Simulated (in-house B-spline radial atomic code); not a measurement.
Successive ionisation energies of radium; each step leads to the configuration of the next row (after the last: [Xe] 4f14 5d3). Dirac energy differences include first-order Breit, QED and recoil terms. NIST's values go from ground level to ground level; the uncertainty of those that are theory runs from under 0.1 % in few-electron ions to several per cent in heavy many-electron ones. Computed with a radial B-spline atomic code at the basis-set limit: Dirac-Hartree-Fock, average of the configuration, finite nuclei.

```
  ion           configuration  ionisation energy (eV)  tabulated value (eV)  computed minus tabulated (eV)  highest orbital  largest mean radius (bohr)
 Ra7+  [Xe] 4f14 5d10 6s2 6p1                    90.9                    97                           -6.1            6p3/2                       1.854
 Ra8+      [Xe] 4f14 5d10 6s2                       ?                     ?                              ?                ?                           ?
 Ra9+      [Xe] 4f14 5d10 6s1                   139.7                   140                           -0.3            6s1/2                      1.5201
Ra10+          [Xe] 4f14 5d10                       ?                     ?                              ?                ?                           ?
Ra11+           [Xe] 4f14 5d9                   230.5                   227                            3.5            5d5/2                     0.95582
Ra12+           [Xe] 4f14 5d8                   253.7                   250                            3.7            5d5/2                     0.94213
Ra13+           [Xe] 4f14 5d7                   277.5                   274                            3.5            5d5/2                     0.92915
Ra14+           [Xe] 4f14 5d6                       ?                     ?                              ?                ?                           ?
Ra15+           [Xe] 4f14 5d5                   326.6                   324                            2.6            5d5/2                     0.90498
Ra16+           [Xe] 4f14 5d4                   351.8                   356                           -4.2            5d5/2                     0.89367
```

Q: Fill in the row of Ra8+.

A: ionisation energy (eV): 124.3; tabulated value (eV): 124; computed minus tabulated (eV): 0.3; highest orbital: 6s1/2; largest mean radius (bohr): 1.5471.

Q: Fill in the row of Ra10+.

A: ionisation energy (eV): 207.7; tabulated value (eV): 204.9; computed minus tabulated (eV): 2.8; highest orbital: 5d5/2; largest mean radius (bohr): 0.97069.

Q: Fill in the row of Ra14+.

A: ionisation energy (eV): 301.8; tabulated value (eV): 299; computed minus tabulated (eV): 2.8; highest orbital: 5d5/2; largest mean radius (bohr): 0.91679.

Where a p, d or f electron is removed, the computed value is a mean over both j, so it misses the tabulated one by a part of the spin-orbit splitting; averaging over terms and missing correlation add to the gap, relatively most at low charge.

Run times: 11 timed runs behind this took 1.1 to 2.2 s of wall time each (median 1.2 s), on one thread (processor not recorded).
